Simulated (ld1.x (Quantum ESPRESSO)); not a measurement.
**Er: ultrasoft pseudisation with BLYP, scalar-relativistic reference atom.**

erbium, ultrasoft, made with ld1.x (Quantum ESPRESSO) 7.5 (BLYP, scalar-relativistic). Core [Kr] 4d10 5s2, reference 4f12 5p6 5d0 6s1.5 6p0.5. Waves: 6s (bound): rcut 2.30, rcutus 3.15 bohr; 6s channel at 1.3 Ry: rcut 2.30, rcutus 3.15 bohr; 5p (bound): rcut 2.00, rcutus 2.35 bohr; 6p (bound): rcut 2.00, rcutus 2.35 bohr; 5d (bound, empty): rcut 2.55, rcutus 3.00 bohr; 5d channel at 1.1 Ry: rcut 2.55, rcutus 3.00 bohr; 4f (bound): rcut 1.10, rcutus 1.25 bohr; 4f channel at 0.5 Ry: rcut 1.10, rcutus 1.25 bohr. Local part: all-electron potential smoothed inside 1.90 bohr (lloc = -2). Core correction: a·sin(br)/r model core inside 0.85 bohr. Augmentation charge: built from norm-conserving waves at rcut, not smoothed further.

All-electron outer shells of the reference configuration (BLYP, scalar-relativistic, ld1.x):

```csv
shell,level (eV),outermost node (bohr),outermost maximum (bohr)
4d,-165.86,0.25,0.51
5s,-52.45,0.60,1.11
5p,-26.97,0.65,1.28
6s,-4.20,1.52,3.26
4f,-3.70,–,0.51
5d,-1.37,0.73,2.10
6p,-1.34,1.86,4.68
```

Problem. Does this generation succeed?

Solution. No. ld1.x (Quantum ESPRESSO) 7.5 stopped with "chargeps: negative rho": the pseudo-density turned negative during the self-consistent test, most likely because a state had been found with a wrong node count and its wave set to zero before. Before that it printed "Warning: n=1, l=0 expected 0 nodes, found 1".

Cost: the calculation behind this lasted 0.72 s of wall time on one thread (processor not recorded).
